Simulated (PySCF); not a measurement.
## Spin-rotation constants: `InChI=1S/C8H9Cl/c1-4-7(2)5-8(3)6-9/h1,6H,2,5H2,3H3/b8-6+`

Geometry:
| atom | x (Å) | y (Å) | z (Å) |
| --- | --- | --- | --- |
| C1 | 2.489 | -1.234 | -1.051 |
| C2 | 1.885 | -0.372 | -0.475 |
| C3 | 1.158 | 0.624 | 0.223 |
| C4 | 1.478 | 1.911 | 0.128 |
| C5 | -0.004 | 0.117 | 1.043 |
| C6 | -1.055 | -0.454 | 0.125 |
| C7 | -1.877 | 0.546 | -0.623 |
| C8 | -1.169 | -1.768 | -0.005 |
| Cl9 | -2.293 | -2.540 | -1.062 |
| H10 | 3.024 | -1.975 | -1.566 |
| H11 | 2.305 | 2.244 | -0.475 |
| H12 | 0.926 | 2.669 | 0.659 |
| H13 | -0.426 | 0.943 | 1.619 |
| H14 | 0.351 | -0.653 | 1.731 |
| H15 | -2.491 | 1.120 | 0.072 |
| H16 | -2.527 | 0.057 | -1.342 |
| H17 | -1.225 | 1.243 | -1.148 |
| H18 | -0.559 | -2.470 | 0.542 |

Method used: GIAO OLYP/ANO-RCC-VDZP magnetisability, rotational g tensor and spin-rotation constants, non-relativistic, gas phase (PySCF 2.14.0). Geometry: GFN2-xTB.

(1) Give the nuclear spin-rotation constants along the inertial axes (H = +C I·J) beside the isotropic shieldings.

## Answers

(1) Rotational constants 2.2332, 0.8132, 0.6636 GHz. A star marks the isotopologue with that one atom substituted, in its own axes.
| atom | isotope | Caa (kHz) | Cbb (kHz) | Ccc (kHz) | mean (kHz) | σ (ppm) |
| --- | --- | --- | --- | --- | --- | --- |
| Cl9 | 35Cl | 0.330 | 0.231 | 0.151 | 0.238 | 785.0 |
| H10 | 1H | -0.241 | 0.026 | -0.068 | -0.094 | 28.4 |
| H11 | 1H | -0.022 | -0.051 | -0.029 | -0.034 | 26.0 |
| H12 | 1H | -0.231 | 0.073 | -0.071 | -0.076 | 26.2 |
| H13 | 1H | -0.221 | 0.029 | -0.071 | -0.088 | 29.0 |
| H14 | 1H | -0.234 | -0.059 | 0.008 | -0.095 | 28.7 |
| H15 | 1H | -0.251 | 0.009 | -0.064 | -0.102 | 30.6 |
| H16 | 1H | -0.004 | -0.085 | -0.042 | -0.043 | 29.1 |
| H17 | 1H | -0.068 | -0.090 | -0.032 | -0.063 | 30.1 |
| H18 | 1H | -0.210 | -0.013 | 0.000 | -0.074 | 25.5 |
| C1 | 13C* | 0.613 | 0.099 | 0.189 | 0.300 | 112.1 |
| C2 | 13C* | 0.784 | 0.010 | 0.225 | 0.340 | 108.8 |
| C3 | 13C* | 0.609 | 0.345 | 0.153 | 0.369 | 58.9 |
| C4 | 13C* | 0.587 | 0.323 | 0.151 | 0.353 | 67.2 |
| C5 | 13C* | 0.414 | 0.159 | 0.125 | 0.233 | 137.6 |
| C6 | 13C* | 0.828 | 0.217 | 0.213 | 0.419 | 53.0 |
| C7 | 13C* | 0.345 | 0.105 | 0.087 | 0.179 | 171.6 |
| C8 | 13C* | 0.728 | 0.205 | 0.205 | 0.379 | 68.1 |

For the geometry as given, no vibrational averaging.

Run time: the PySCF run behind this (18 atoms in its input) needed 4.4 min of wall time on one thread of Arm Neoverse N1, with a peak memory of 0.71 GiB. The host was shared, so the time is rough.
